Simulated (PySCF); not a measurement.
Field gradients from PBE0/pcSseg-1 densities (PySCF, non-relativistic) at GFN2-xTB geometries, isolated species, one conformer each; χzz is the principal value of largest magnitude, with Q(14N) = 0.02044 b, Q(17O) = −0.0256 b. Where η is near 1, a small change in the tensor can flip the sign of χzz. GFN2-xTB bond lengths can be off by several hundredths of an ångström, more for odd bonds, and the gradients follow them. With a basis this small, the couplings can be 20 % off.

Problem. These 14N couplings (χzz in MHz, η) are listed in rising order: (-5.177, 0.42); (-4.852, 0.45); (-4.608, 0.04); (-3.749, 0.40); (-3.333, 0.60); (-2.936, 0.34). Assign them to: N7 (nitrile nitrogen) in `[CH3:1][O:2][C@@:3]([CH3:4])([CH2:5][C:6]#[N:7])[SiH2:8][NH2:9]`; N10 (pyridine-type nitrogen) in `[CH3:1][c:2]1[cH:3][n:4][n:5]([CH2:6][CH:7]([CH3:8])[CH3:9])[n:10]1`; N2 (pyrrole-type nitrogen) in `[CH3:1][n:2]1[cH:3][c:4]([C:5]([CH3:6])([CH3:7])[CH3:8])[n:9][n:10]1`; N5 (silicon-bound nitrogen) in `[CH3:1][CH2:2][NH:3][SiH2:4][NH:5][CH2:6][C:7]([F:8])([F:9])[F:10]`; N5 (pyrrole-type nitrogen) in `[CH3:1][c:2]1[cH:3][n:4][n:5]([C:6]([CH3:7])([CH3:8])[CH3:9])[n:10]1`; N4 (pyrrole-type nitrogen) in `[CH3:1][c:2]1[n:3][n:4]([CH3:5])[n:6][c:7]1[CH:8]([CH3:9])[CH3:10]`.

Solution. -5.177 MHz, η 0.42: N5 (silicon-bound nitrogen) in `[CH3:1][CH2:2][NH:3][SiH2:4][NH:5][CH2:6][C:7]([F:8])([F:9])[F:10]`; -4.852 MHz, η 0.45: N10 (pyridine-type nitrogen) in `[CH3:1][c:2]1[cH:3][n:4][n:5]([CH2:6][CH:7]([CH3:8])[CH3:9])[n:10]1`; -4.608 MHz, η 0.04: N7 (nitrile nitrogen) in `[CH3:1][O:2][C@@:3]([CH3:4])([CH2:5][C:6]#[N:7])[SiH2:8][NH2:9]`; -3.749 MHz, η 0.40: N4 (pyrrole-type nitrogen) in `[CH3:1][c:2]1[n:3][n:4]([CH3:5])[n:6][c:7]1[CH:8]([CH3:9])[CH3:10]`; -3.333 MHz, η 0.60: N5 (pyrrole-type nitrogen) in `[CH3:1][c:2]1[cH:3][n:4][n:5]([C:6]([CH3:7])([CH3:8])[CH3:9])[n:10]1`; -2.936 MHz, η 0.34: N2 (pyrrole-type nitrogen) in `[CH3:1][n:2]1[cH:3][c:4]([C:5]([CH3:6])([CH3:7])[CH3:8])[n:9][n:10]1`.

Problem. These 17O couplings (χzz in MHz, η) are listed in rising order: (-12.49, 0.90); (-11.70, 0.57); (-11.12, 0.74); (9.566, 0.47). Assign them to: O8 (ether oxygen) in `[CH2:1]=[C:2]1[CH:3]=[CH:4][C:5](=[O:6])[C:7]([O:8][CH3:9])=[C:10]1[Cl:11]`; the cyclic ether oxygen of `Cl[C@@H]1CC=COC1`; the ether oxygen of `CO[C@@](C)(CC#N)[SiH2]N`; the carbonyl oxygen of `CC(C)(C)CC(=O)Cl`.

Solution. -12.49 MHz, η 0.90: the ether oxygen of `CO[C@@](C)(CC#N)[SiH2]N`; -11.70 MHz, η 0.57: O8 (ether oxygen) in `[CH2:1]=[C:2]1[CH:3]=[CH:4][C:5](=[O:6])[C:7]([O:8][CH3:9])=[C:10]1[Cl:11]`; -11.12 MHz, η 0.74: the cyclic ether oxygen of `Cl[C@@H]1CC=COC1`; 9.566 MHz, η 0.47: the carbonyl oxygen of `CC(C)(C)CC(=O)Cl`.

All sites together:

| nucleus | site | Vzz (au) | η | χzz (MHz) |
| --- | --- | --- | --- | --- |
| 14N | N7 (nitrile nitrogen) in [CH3:1][O:2][C@@:3]([CH3:4])([CH2:5][C:6]#[N:7])[SiH2:8][NH2:9] | -0.959 | 0.04 | -4.608 |
| 14N | N10 (pyridine-type nitrogen) in [CH3:1][c:2]1[cH:3][n:4][n:5]([CH2:6][CH:7]([CH3:8])[CH3:9])[n:10]1 | -1.010 | 0.45 | -4.852 |
| 14N | N2 (pyrrole-type nitrogen) in [CH3:1][n:2]1[cH:3][c:4]([C:5]([CH3:6])([CH3:7])[CH3:8])[n:9][n:10]1 | -0.611 | 0.34 | -2.936 |
| 14N | N5 (silicon-bound nitrogen) in [CH3:1][CH2:2][NH:3][SiH2:4][NH:5][CH2:6][C:7]([F:8])([F:9])[F:10] | -1.078 | 0.42 | -5.177 |
| 14N | N5 (pyrrole-type nitrogen) in [CH3:1][c:2]1[cH:3][n:4][n:5]([C:6]([CH3:7])([CH3:8])[CH3:9])[n:10]1 | -0.694 | 0.60 | -3.333 |
| 14N | N4 (pyrrole-type nitrogen) in [CH3:1][c:2]1[n:3][n:4]([CH3:5])[n:6][c:7]1[CH:8]([CH3:9])[CH3:10] | -0.781 | 0.40 | -3.749 |
| 17O | O8 (ether oxygen) in [CH2:1]=[C:2]1[CH:3]=[CH:4][C:5](=[O:6])[C:7]([O:8][CH3:9])=[C:10]1[Cl:11] | 1.946 | 0.57 | -11.70 |
| 17O | the cyclic ether oxygen of Cl[C@@H]1CC=COC1 | 1.849 | 0.74 | -11.12 |
| 17O | the ether oxygen of CO[C@@](C)(CC#N)[SiH2]N | 2.077 | 0.90 | -12.49 |
| 17O | the carbonyl oxygen of CC(C)(C)CC(=O)Cl | -1.590 | 0.47 | 9.566 |

Time and hardware: 9 timed runs behind this (PBE0/pcSseg-1 NMR shielding; inputs of 14 to 23 atoms) needed 21 s to 2 min of wall time each (median 70 s), on one thread of various Arm Neoverse and Intel Xeon processors (where recorded). Some hosts were shared, so the times are rough.
